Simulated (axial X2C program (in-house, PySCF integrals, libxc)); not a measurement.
## Worked dissociation energy of HsF⁺: PBE0, spin-free

All values were computed with an in-house all-electron X2C program for linear molecules (integrals from PySCF). Spin-free means the one-electron spin-free X2C Hamiltonian. Basis: Hs dyall-cv3z [14s16p12d9f4g], F dyall-av3z [7s6p3d2f] (cores contracted in-house); Gaussian nuclei, density fitting, unrestricted open shells. Masses: Hs 270 u (mass number), F 18.998 u.

Molecular state: M_S = 2, Λ = 0 (beyond evenly filled blocks: π+α, π-α, δ+α, δ-α).

- E(Hs+) (2M_S = 5, M_L = 0): -42615.333261 hartree
- E(F) (2M_S = 1, M_L = 0): -99.770025 hartree
- E(HsF⁺) at Re: -42715.220363 hartree
- ωe: 821.3 cm⁻¹
- ωexe: 3.41 cm⁻¹

(1) Work out De and D0.

Occupations by symmetry block were frozen at the best pattern of an incomplete PBE0 search. Dissociation energies refer to the lowest single-determinant-based atoms at the same level and basis. With spin–orbit coupling the lowest determinant has another configuration, so this spin-free state is a model.

Each atomic determinant is the lowest at this level and need not be a pure term. Totals compare only within one Hamiltonian and basis.

Answers

(1) De = -42615.333261 + (-99.770025) − (-42715.220363) = 0.11708 hartree = 3.186 eV. The zero-point energy is ωe/2 − ωexe/4 = 410 cm⁻¹ = 0.051 eV, so D0 = 3.135 eV.

Run time: the run behind this (2 atoms in its input) took 6.1 s on one thread of Intel Xeon 6975P-C (Granite Rapids). The host was shared with other jobs.
